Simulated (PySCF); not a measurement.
Choosing a molecule for a target property.

All species are isolated and taken at one optimised geometry, non-relativistic unless stated. Electronic properties by PySCF.

Dipoles, sizes and rotational constants follow the conformer. The torsions of the flexible species, by atom-mapped SMILES:
- `[CH3:1][C:2]([CH3:3])([CH3:4])[CH2:5][CH2:6][C:7](=[O:8])[F:9]`: C1–C2–C5–C6 66°, C2–C5–C6–C7 81°, C5–C6–C7–O8 35°
- `[CH:1]#[C:2][C@@:3]12[CH:4]=[CH:5][C@@H:6]1[C:7]([C:8]([F:9])([F:10])[F:11])=[CH:12]2`: C6–C7–C8–F9 63°
- `[CH3:1][SiH2:2][CH2:3]/[C:4]([SiH3:5])=[CH:6]\[SiH3:7]`: C1–Si2–C3–C4 -50°, Si2–C3–C4–Si5 -74°

Problem. Wanted: HOMO energy below -7.5 eV (PBE0/pcSseg-1) and dipole moment above 2.7 D (PBE0/pcSseg-1), at GFN2-xTB geometries. Which candidate meets both?
A. `C#C[C@@]12C=C[C@@H]1C(C(F)(F)F)=C2`
B. `Clc1ccc2oncc2c1`
C. `CC(C)(C)CCC(=O)F`
D. `O=S(=O)(F)F`

Solution. C. Computed values:
```csv
species,HOMO energy,dipole moment
O=S(=O)(F)F,-10.88 eV,0.50 D
CC(C)(C)CCC(=O)F,-8.91 eV,3.05 D
C#C[C@@]12C=C[C@@H]1C(C(F)(F)F)=C2,-7.64 eV,2.35 D
Clc1ccc2oncc2c1,-7.34 eV,1.37 D
```

Problem. Wanted: smallest rotational constant above 3 GHz (GFN2-xTB) and HOMO–LUMO gap above 6.4 eV (PBE0/pcSseg-1), at GFN2-xTB geometries. Which candidate meets both?
A. `C#C[C@@]12C=C[C@@H]1C(C(F)(F)F)=C2`
B. `C[SiH2]C/C([SiH3])=C\[SiH3]`
C. `C1=C([SiH2]OC(=C)C1)C#C`
D. `CC(C)(C)CCC(=O)F`
E. `O=S(=O)(F)F`
F. `Clc1ccc2oncc2c1`

Solution. E. Computed values:
| species | smallest rotational constant | HOMO–LUMO gap |
| --- | --- | --- |
| C#C[C@@]12C=C[C@@H]1C(C(F)(F)F)=C2 | 0.542 GHz | 6.33 eV |
| Clc1ccc2oncc2c1 | 0.596 GHz | 5.65 eV |
| C[SiH2]C/C([SiH3])=C\[SiH3] | 0.704 GHz | 6.43 eV |
| C1=C([SiH2]OC(=C)C1)C#C | 0.795 GHz | 5.49 eV |
| CC(C)(C)CCC(=O)F | 0.907 GHz | 8.54 eV |
| O=S(=O)(F)F | 4.761 GHz | 10.08 eV |

Cost: 6 timed runs behind this (PBE0/pcSseg-1 NMR shielding; inputs of 5 to 22 atoms) needed 7.3 to 67 s of wall time each (median 52 s), on one thread of Arm Neoverse N1 or Arm Neoverse V1 (where recorded). Some hosts were shared with other jobs, which can slow a run.
